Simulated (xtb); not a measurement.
Species: C3H2F2, SMILES `C#CC(F)F` (charge 0, multiplicity 1).

Q: Give a relaxed geometry from GFN2-xTB in xtb.

A: The molecule has a single conformer; this is the end point of the relaxation (the atoms follow the SMILES, hydrogens last).
Bonds (Å): C1–C2 1.196, C1–H6 1.050, C2–C3 1.455, C3–F4 1.357, C3–F5 1.357, C3–H7 1.105. Bond angles (°): C2–C1–H6 178.7, C1–C2–C3 178.2, C2–C3–F4 111.2, C2–C3–F5 111.2, C2–C3–H7 111.9, F4–C3–F5 106.5, F4–C3–H7 107.9, F5–C3–H7 107.9.
